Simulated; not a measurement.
The structure below was handed to an optimiser as a first guess. H8NSi3 (intended: SMILES [SiH2]N([SiH3])[SiH3]), positions of N2 and Si3 exchanged.

```xyz
12

Si    -1.5434     1.1589    -0.0618
N     -0.1827    -1.5447    -0.1755
Si    -0.0915     0.1889    -0.0492
Si     1.4652     0.9337     0.1831
H     -2.3645     0.8054    -1.2168
H     -2.2612     1.0445     1.2083
H      0.3598    -1.9496    -1.4713
H     -1.5949    -1.9021    -0.0682
H      0.5778    -2.1487     0.9174
H      1.9209     0.7322     1.5630
H      1.2853     2.3606    -0.0976
H      2.4293     0.3209    -0.7314
```
Charge 0, spin multiplicity 2.

Task: Describe the outcome of relaxing it with PBE0/def2-TZVP, unrestricted.

Result: After 34 energy evaluations the energy has fallen by 13.63 eV and it rearranges. Against the start: Newly counted as bonds: N2–H7 (1.46 → 1.02 Å), N2–H8 (1.46 → 1.02 Å), N2–H9 (1.46 → 1.02 Å). The end point (C1): minimum.

Final geometry:
Bonds (Å): Si1–Si3 2.324, Si1–H5 1.497, Si1–H6 1.503, N2–Si3 2.027, N2–H7 1.016, N2–H8 1.016, N2–H9 1.018, Si3–Si4 2.372, Si4–H10 1.502, Si4–H11 1.490, Si4–H12 1.493; angles (°): Si3–Si1–H5 108.3, Si3–Si1–H6 114.4, H5–Si1–H6 105.4, Si3–N2–H7 110.9, Si3–N2–H8 109.8, Si3–N2–H9 111.2, H7–N2–H8 107.8, H7–N2–H9 108.8, H8–N2–H9 108.3, Si1–Si3–N2 95.0, Si1–Si3–Si4 94.6, N2–Si3–Si4 92.4, Si3–Si4–H10 110.5, Si3–Si4–H11 112.7, Si3–Si4–H12 113.3, H10–Si4–H11 107.7, H10–Si4–H12 105.2, H11–Si4–H12 107.0.

Another start of this set ends 1.77 eV lower at this level (the intended structure, SMILES [SiH2]N([SiH3])[SiH3]; C1). At the end point <S²> = 0.77. Bonds are judged by distance (1.2 times the sum of covalent radii, 1.32 for bridging hydrogen, 1.5 where pieces are held stiffly; atoms across a flat four-ring of two O, N, S or halogen bridges, and doubly bridged s-block atoms, are not joined).
